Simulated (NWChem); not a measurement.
```csv
,SMILES,formula,geometry optimised at
A,C(#C)/C=C/C#C,C6H4,PBE-D3(BJ)/def2-SVP
B,[GeH3][O][SiH2]O,GeSiH6O2,PBE0/def2-SVP
C,Cl[Si]N,"SiNH2Cl, singlet",PBE0/def2-SVP
D,[CH]1=NC=[N][GeH2]1,C2H4GeN2,PBE0/def2-SVP
```

### Question
Rank by dipole moment, lowest first, as NWChem gives it at M05-2X/def2-SVP. Flexible species stand in one conformer each, which need not be the lowest.

### Answer
A (0.00 D), B (1.30 D), D (2.35 D), C (2.89 D)
